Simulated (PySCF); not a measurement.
# Finite-field polarisability of Ag+ (silver, charge +1)

[Kr] 4d10, closed-shell 1S. Calculation: PySCF 2.14, in dyall-av2z; the non-relativistic Hamiltonian (point nucleus). Frozen: [Kr]. Energy changes in a uniform field (μhartree):

```json
{"axis": "x", "F (au)": "0.005", "HF": "-100.553", "MP2": "-111.095", "CCSD": "-107.778", "CCSD(T)": "-110.091"}
{"axis": "x", "F (au)": "0.01", "HF": "-402.326", "MP2": "-444.549", "CCSD": "-431.273", "CCSD(T)": "-440.542"}
```

Q: Derive α along x at CCSD(T) from the two fields.

A: With ΔE = −αF²/2 − γF⁴/24, α = −(16 ΔE(F) − ΔE(2F))/(6F²) = 8.806 bohr³.

Q: And the mean polarisability at each level?

A: HF 8.043, MP2 8.886, CCSD 8.621, CCSD(T) 8.806 bohr³.

A non-relativistic calculation at this Z misses sizeable relativistic shifts.

A double-zeta set is small for polarisabilities.
